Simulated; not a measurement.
An input meant for C8H16Cl2N2Sn⁺, that is SnCl2(pyrrolidide)2 with one electron fewer (charge 1, doublet; with a point charge).

```yaml
crystal:
  periodic: [false, false, false]
  atoms:
    - {symbol: Sn, position_ang: [1.821245, -0.462305, 2.114236]}
    - {symbol: Cl, position_ang: [2.308247, -0.600187, 7.338928]}
    - {symbol: Cl, position_ang: [6.562902, -1.440038, 0.046762]}
    - {symbol: N, position_ang: [0.583587, 3.455175, 0.319182]}
    - {symbol: C, position_ang: [2.644029, 5.916776, 0.033801]}
    - {symbol: C, position_ang: [0.821018, 8.196256, -1.712630]}
    - {symbol: C, position_ang: [-2.438729, 7.443670, -0.980934]}
    - {symbol: C, position_ang: [-2.253916, 4.764010, 1.113331]}
    - {symbol: H, position_ang: [4.685326, 5.211669, -1.098523]}
    - {symbol: H, position_ang: [3.285198, 6.864636, 2.213141]}
    - {symbol: H, position_ang: [1.238124, 7.956120, -4.100499]}
    - {symbol: H, position_ang: [1.422505, 10.474223, -1.090592]}
    - {symbol: H, position_ang: [-3.623329, 9.299950, 0.063238]}
    - {symbol: H, position_ang: [-3.654321, 6.847975, -3.006528]}
    - {symbol: H, position_ang: [-2.320996, 5.531522, 3.451780]}
    - {symbol: H, position_ang: [-4.065254, 3.156767, 0.811658]}
    - {symbol: N, position_ang: [-1.412177, -3.461036, 1.094614]}
    - {symbol: C, position_ang: [-1.670724, -4.135527, -2.063515]}
    - {symbol: C, position_ang: [0.401379, -6.776825, -2.653182]}
    - {symbol: C, position_ang: [0.715815, -8.288942, 0.402157]}
    - {symbol: C, position_ang: [-1.176551, -6.369524, 2.493170]}
    - {symbol: H, position_ang: [-1.213404, -2.170616, -3.439825]}
    - {symbol: H, position_ang: [-4.002963, -4.774481, -2.492400]}
    - {symbol: H, position_ang: [2.568987, -5.980223, -3.439065]}
    - {symbol: H, position_ang: [-0.492154, -8.271034, -4.359232]}
    - {symbol: H, position_ang: [-0.031430, -10.610537, 0.385026]}
    - {symbol: H, position_ang: [3.047531, -8.288528, 1.121542]}
    - {symbol: H, position_ang: [-3.444773, -7.293392, 2.670185]}
    - {symbol: H, position_ang: [-0.305217, -6.195557, 4.764218]}
basis:
  gaussian: {orbitals: def2-SVPD, fitting: {mean_field: def2-universal-jkfit}, point_charges: [{charge: -1.00, position_ang: [5.562, -0.691, -0.595]}]}
total_charge: 1
magnetization: {spin_polarized: true, initial_magnetization: 1}
hamiltonian: {xc: {name: revPBE0}, pseudopotentials: {relativity: scalar}}
scf: {omitted_lower_state_checks: [starts]}
output: {forces: true}
```

```sh
$ dft run in.yaml --threads 2 --pin off --events-out ev --progress --plain --max-ram 32768MiB --backend cuda --devices 0, --max-vram 18GiB
```

Output, abridged:

```
Functional definition: revPBE0
1516 factors; integrals over basis functions are off by at most 5.9e-1 eV
mean field evaluation 1: about -42095.7777 eV, gradient 1.2e2 eV
mean field evaluation 2: about -36216.2663 eV, gradient 4.0e2 eV
mean field evaluation 4: about -41579.1168 eV, gradient 1.7e2 eV
mean field evaluation 8: about -42318.7694 eV, gradient 2.5e1 eV
mean field evaluation 16: about -42345.7558 eV, gradient 6.1e0 eV
mean field evaluation 32: about -42352.5074 eV, gradient 1.8e-2 eV
mean field evaluation 64: about -42352.5091 eV, gradient 2.1e-7 eV
mean field -42352.50913903 eV, -1556.4260032977 hartree, gradient 9.8e-10 eV, S^2 18.146784; 0 other end points of the search recorded, 0 dependent functions left out
reference -42352.50935587 eV, -1556.4260112663 hartree; 67, 66 occupied and 347, 348 virtual orbitals, 1516 factors
Total energy: -42352.50935587 eV, -1556.4260112663 hartree
Relativity: scalar
Atom 0 at     1.821245    -0.462305     2.114236 Å, force     0.259466    -0.020128    -0.079059 eV/Å
Atom 1 at     2.308247    -0.600187     7.338928 Å, force    -0.019975     0.005212    -0.150488 eV/Å
Atom 2 at     6.562902    -1.440038     0.046762 Å, force   -10.819198     8.095602    -6.937863 eV/Å
Atom 3 at     0.583587     3.455175     0.319182 Å, force     0.032745     0.092440     0.028096 eV/Å
Atom 4 at     2.644029     5.916776     0.033801 Å, force     0.428422    -0.024299     0.198570 eV/Å
Atom 5 at     0.821018     8.196256    -1.712630 Å, force     0.317934     0.351367    -0.316556 eV/Å
Atom 6 at    -2.438729     7.443670    -0.980934 Å, force    -0.450795     0.252539    -0.225646 eV/Å
Atom 7 at    -2.253916     4.764010     1.113331 Å, force    -0.425817    -0.106403     0.322120 eV/Å
Atom 8 at     4.685326     5.211669    -1.098523 Å, force    -0.460255     0.177867     0.235018 eV/Å
Atom 9 at     3.285198     6.864636     2.213141 Å, force    -0.144053    -0.186469    -0.474996 eV/Å
Atom 10 at     1.238124     7.956120    -4.100499 Å, force    -0.123426     0.053368     0.534941 eV/Å
Atom 11 at     1.422505    10.474223    -1.090592 Å, force    -0.163723    -0.508502    -0.136880 eV/Å
Atom 12 at    -3.623329     9.299950     0.063238 Å, force     0.261535    -0.442488    -0.219132 eV/Å
Atom 13 at    -3.654321     6.847975    -3.006528 Å, force     0.276294     0.120538     0.484583 eV/Å
Atom 14 at    -2.320996     5.531522     3.451780 Å, force     0.034362    -0.170349    -0.478280 eV/Å
Atom 15 at    -4.065254     3.156767     0.811658 Å, force     0.431128     0.351589     0.067208 eV/Å
Atom 16 at    -1.412177    -3.461036     1.094614 Å, force     0.040622    -0.137672     0.021582 eV/Å
Atom 17 at    -1.670724    -4.135527    -2.063515 Å, force    -0.332872     0.193411    -0.414648 eV/Å
Atom 18 at     0.401379    -6.776825    -2.653182 Å, force     0.278625    -0.180200    -0.402096 eV/Å
Atom 19 at     0.715815    -8.288942     0.402157 Å, force     0.254887    -0.392432     0.202375 eV/Å
Atom 20 at    -1.176551    -6.369524     2.493170 Å, force    -0.263056    -0.025289     0.387162 eV/Å
Atom 21 at    -1.213404    -2.170616    -3.439825 Å, force    -0.102859    -0.424963     0.329341 eV/Å
Atom 22 at    -4.002963    -4.774481    -2.492400 Å, force     0.506132     0.146275     0.107229 eV/Å
Atom 23 at     2.568987    -5.980223    -3.439065 Å, force    -0.502822    -0.160731     0.177250 eV/Å
Atom 24 at    -0.492154    -8.271034    -4.359232 Å, force     0.183102     0.357802     0.382375 eV/Å
Atom 25 at    -0.031430   -10.610537     0.385026 Å, force     0.166412     0.526325    -0.022937 eV/Å
Atom 26 at     3.047531    -8.288528     1.121542 Å, force    -0.520112     0.008356    -0.186177 eV/Å
Atom 27 at    -3.444773    -7.293392     2.670185 Å, force     0.498975     0.181996    -0.048457 eV/Å
Atom 28 at    -0.305217    -6.195557     4.764218 Å, force    -0.177760    -0.058578    -0.520884 eV/Å
Dipole moment:     2.451041    -0.348777    -1.899203 e Å
Checks for a lower state left out: starts
```

**Question.** What is wrong with this run?

**Answer.** The geometry is stretched to more than twice its size. The calculation finished and met its thresholds. The result belongs to that input, not to the species as meant. The charge 1 doublet is spin-contaminated (final ⟨S²⟩ up to 18.15, 0.75 for a pure state).

Cost: the run behind this (29 atoms in its input) took 38 s of wall time on one NVIDIA H100 GPU, with 2 threads of AMD EPYC 7R13. The host and GPU were shared, so the time is rough. The program was a development build.
